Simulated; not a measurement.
The gradient vanishes at this geometry of [CH3]− (point group C3v).

```xyz
4

C      0.0005     0.3300     0.0000
H     -0.5086    -0.1092     0.8807
H     -0.5086    -0.1092    -0.8807
H      1.0168    -0.1115     0.0000
```
Charge -1, spin multiplicity 1.

Minimum or saddle, according to frozen-core MP2/def2-TZVPD, restricted?

Minimum. Harmonic wavenumbers (cm⁻¹): 990, 1448, 1448, 2901, 2984, 2984.
